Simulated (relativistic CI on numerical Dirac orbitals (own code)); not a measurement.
# Electric-dipole transitions in Fr XIII

These numbers are calculated, not measured: Dirac-Coulomb-Breit CI, orbitals from a KLI potential per configuration, model QED, unscaled Slater integrals (own radial code, finite nucleus).

Configuration list (outside the closed core [Kr] 4d10 4f14): 5s²5p⁶5d⁷, 5s²5p⁶5d⁶5f, 5s²5p⁶5d⁶6s, 5s²5p⁵5d⁸, 5s²5p⁶5d⁶6p, 5s²5p⁶5d⁶5g, 5s²5p⁶5d⁵6s6p, 5s5p⁶5d⁸, 5s²5p⁶5d⁵5f6s, 5s²5p⁵5d⁷5f, 5s²5p⁶5d⁶6d, 5s²5p⁶5d⁶7s, 5s²5p⁵5d⁷5g, 5s²5p⁶5d⁶7p, 5s²5p⁵5d⁷6s, 5s²5p⁶5d⁶6f, 5s5p⁶5d⁷5f, 5s²5p⁶5d⁶8s, 5s²5p⁶5d⁶8p, 5s²5p⁶5d⁶7f, 5s²5p⁶5d⁵6s², 5s²5p⁶5d⁴5f6s², 5s²5p⁶5d⁴6s²6p, 5s²5p⁶5d⁴5g6s², 5p⁶5d⁹, 5p⁵5d¹⁰. Double excitations out of closed p, d and f shells are left out; levels of such configurations are missing from the list, as are those of other unlisted configurations, and high levels can miss mixing partners. These lack a partner that the ground configuration has and come out too high: 5s²5p⁵5d⁷5f, 5s²5p⁵5d⁷5g, 5s²5p⁵5d⁷6s.

```tsv
λ vac (nm)	Lower	Upper	A (s⁻¹)	E lower (cm⁻¹)	E upper (cm⁻¹)
13.826	5s²5p⁶5d⁷ ²H11/2 [9]	5s²5p⁶5d⁶6p ²G°9/2 [321]	3.58e+10	65457	788747
13.975	5s²5p⁶5d⁷ ⁴F9/2 [1]	5s²5p⁶5d⁶6p ⁴D°7/2 [142]	3.54e+10	0	715573
14.026	5s²5p⁶5d⁷ ²G9/2 [5]	5s²5p⁶5d⁶6p ²F°7/2 [257]	6.96e+10	53583	766565
14.089	5s²5p⁶5d⁷ ⁴F9/2 [1]	5s²5p⁶5d⁶6p ⁴D°7/2 [134]	7.11e+10	0	709773
14.109	5s²5p⁶5d⁷ ²G9/2 [5]	5s²5p⁶5d⁶6p ²G°9/2 [246]	4.52e+10	53583	762346
14.231	5s²5p⁶5d⁷ ⁴F7/2 [4]	5s²5p⁶5d⁶6p ⁴D°5/2 [192]	5.02e+10	40185	742875
14.236	5s²5p⁶5d⁷ ²H11/2 [9]	5s²5p⁶5d⁶6p ²H°11/2 [261]	5.18e+10	65457	767897
14.276	5s²5p⁶5d⁷ ⁴F9/2 [1]	5s²5p⁶5d⁶6p ⁴F°9/2 [120]	5.29e+10	0	700488
14.761	5s²5p⁶5d⁷ ⁴F7/2 [4]	5s²5p⁶5d⁶6p ⁴G°9/2 [146]	3.16e+10	40185	717659
14.853	5s²5p⁶5d⁷ ⁴F9/2 [1]	5s²5p⁶5d⁶6p ⁴G°11/2 [96]	4.21e+10	0	673261
14.877	5s²5p⁶5d⁷ ²G9/2 [5]	5s²5p⁶5d⁶6p ²H°11/2 [158]	2.10e+10	53583	725761
14.932	5s²5p⁶5d⁷ ⁴F9/2 [1]	5s²5p⁶5d⁶6p ⁴F°9/2 [95]	2.96e+10	0	669687
15.145	5s²5p⁶5d⁷ ²H11/2 [9]	5s²5p⁶5d⁶6p ²H°11/2 [158]	3.07e+10	65457	725761
15.210	5s²5p⁶5d⁷ ⁴F9/2 [1]	5s²5p⁶5d⁶6p ⁶P°7/2 [92]	2.33e+10	0	657465
41.047	5s²5p⁶5d⁶6s ⁶D9/2 [20]	5s²5p⁶5d⁶6p ⁶F°11/2 [122]	1.42e+10	457853	701476
41.214	5s²5p⁶5d⁶6s ⁶D9/2 [20]	5s²5p⁶5d⁶6p ⁴F°9/2 [120]	7.15e+09	457853	700488
41.356	5s²5p⁶5d⁶6s ⁶D7/2 [25]	5s²5p⁶5d⁶6p ⁶F°9/2 [176]	9.05e+09	493360	735161
41.498	5s²5p⁶5d⁶6s ⁴G11/2 [31]	5s²5p⁶5d⁶6p ⁴G°11/2 [229]	8.14e+09	514561	755536
42.192	5s²5p⁶5d⁶6s ⁴H13/2 [32]	5s²5p⁶5d⁶6p ⁴I°15/2 [223]	8.88e+09	516232	753242
42.536	5s²5p⁶5d⁶6s ²I13/2 [56]	5s²5p⁶5d⁶6p ²K°15/2 [391]	1.02e+10	570565	805660
```

Terms are leading LS components. Brackets give the number of a level in order of energy, since labels repeat. The list gives strong lines, with weight on those to low levels, without lines whose two gauges differ by over a factor of 2.5, among the lowest 400 of 7823 levels, so that lines to higher ones, which can be the strongest, are missing. Levels whose partners in the same complex of configurations lie outside the list can be far off, and so can their lines. Rates are taken at the computed energies, electric ones in the length gauge.

At this charge energies of transitions that change n are usually good to better than 1 %, and those within a shell (Δn = 0) to a few per cent. Terms inside the open d or f shell come out 10 to 20 % too wide with unscaled integrals. Levels and lines within the n = 5 or 6 shells can be off by up to 10 % or somewhat more, and those that change n by about 2 %, since core polarisation is missing.

LS names give the leading component of a level, which can be under half, so a name can repeat, a term be missing and a line seem to break the LS rules.

Timing: the run behind this took 6 s (wall time) on one thread of Intel Xeon 6975P-C (Granite Rapids). The host was shared, so the time is rough.
